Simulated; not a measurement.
C$_{3}$H$_{4}$Se, SMILES `C#C[Se]C`. The species carries charge 0 and has multiplicity 1.

```xyz
8

C    -2.041    0.762   -0.880
C    -1.085    0.029   -0.847
Se    0.332   -1.114   -0.853
C     1.283   -0.361    0.672
H    -2.885    1.410   -0.908
H     1.550    0.672    0.463
H     0.663   -0.433    1.562
H     2.183   -0.964    0.791
```

Problem. List the harmonic frequencies (cm⁻¹, unscaled) at PBE0-D4/def2-TZVP. (An estimate is asked.)

Solution. The calculation gave: 142, 143, 334, 375, 578, 582, 607, 724, 918, 936, 1305, 1450, 1468, 2151, 3079, 3181, 3194, 3478.

Problem. Is this a minimum?

Solution. Yes, all 18 modes are real.

Problem. Give the ideal-gas thermochemistry at 298.15 K and 1 bar (rigid rotor, harmonic oscillator; point group Cs, symmetry number 1).

Solution. Zero-point energy 147.4 kJ/mol; H(298) − E = 164.5 kJ/mol; entropy 316.9 J/(mol·K), of which translation 168.5, rotation 107.3, vibration 41.1; G(298) − E = 70.0 kJ/mol.

Problem. And at 400, 500, 600, 800 and 1000 K?

Solution. 
| T (K) | H − E (kJ/mol) | S (J/mol/K) | G − E (kJ/mol) |
| --- | --- | --- | --- |
| 400 | 173.8 | 343.7 | 36.4 |
| 500 | 184.2 | 366.7 | 0.8 |
| 600 | 195.4 | 387.2 | -36.9 |
| 800 | 220.2 | 422.7 | -118.0 |
| 1000 | 247.3 | 453.0 | -205.6 |

Wall times of runs on this molecule (8 atoms): PBE0-D4/def2-TZVP relaxation, 24 s; PBE0-D4/def2-TZVP vibrational analysis, 2.3 min. They ran on 2 threads of Arm Neoverse V1. The hosts were shared, so the times are rough. The program was a development build.
